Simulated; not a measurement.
Reactions of CH₆InN, SMILES `N[CH2][InH2]`.

Computed with an electronic-structure code on PBE0-D4/def2-TZVP structures; ΔE is electronic, products minus reactants. CCSD(T)/CBS is the MP2 limit (def2-TZVPP, def2-QZVPP) plus CCSD(T) − MP2 in def2-TZVPP, frozen cores. This one scheme is used for every species. Functionals use def2-TZVPP. B3LYP here is the variant with VWN-RPA as its local correlation; programs differ in this. def2 core potentials past Kr. For In, Se, Te outer-core shells are correlated without core-valence functions, which leaves a few kJ/mol of doubt a bond. Scalar relativity is left out up to krypton. One conformer a species, not always the lowest.

```tsv
reaction	B3LYP-D4 (eV)	PBE-D4 (eV)
`N[CH2][InH2]` + `CB[TeH]` → `[InH2][BH][TeH]` + `CCN`	0.04	0.00
`N[CH2][InH2]` → `C[NH][InH2]`	-0.60	-0.57
`N[CH2][InH2]` + CH₃SH → `CSCN` + `[InH3]`	-0.11	-0.13
`N[CH2][InH2]` + `CB(Cl)[SeH]` → `C[B](Cl)[InH2]` + `NC[SeH]`	0.97	0.96
`N[CH2][InH2]` + `C=C(Cl)[SeH]` → `[Cl][InH2]` + `C=C([SeH])CN`	-2.21	-2.12
`N[CH2][InH2]` + `C=C=CF` → `[InH3]` + `C=C=C(F)CN`	-0.16	-0.15
`N[CH2][InH2]` + `NB1O[SiH]1F` → `N[CH2][InH][NH2]` + `F[SiH]1BO1`	1.03	1.00
`N[CH2][InH2]` + `O[SiH3]` → `NCO[SiH3]` + `[InH3]`	0.12	0.16
`N[CH2][InH2]` + `NC(F)=[Se]` → `F[C](=[Se])[InH2]` + `NCN`	0.50	0.45
`N[CH2][InH2]` + H₂Se → `[SeH][InH2]` + CH₃NH₂	-1.65	-1.62
```

(1) Give the CCSD(T)/CBS values in the same order. (Estimate.)

Largest T1 diagnostic: 0.018, for `F[C](=[Se])[InH2]`.

## Answers

(1) The calculation gave: -0.01, -0.61, -0.02, 1.01, -2.23, -0.11, 0.92, 0.27, 0.32, -1.64 eV.

Wall-clock times of runs on species here (3 to 12 atoms): PBE-D4/def2-TZVPP single point (27 runs), 0.4 to 3.7 s each on 2 to 4 threads; PBE0-D4/def2-TZVP vibrational analysis (24 runs), 4.5 s to 3.2 min each on 2 to 4 threads, plus one NVIDIA H100 GPU for one of the runs. They ran on various AMD EPYC, Arm Neoverse and Intel Xeon processors (where recorded). Some hosts and some GPUs were shared, so the times are rough. The program was a development build.
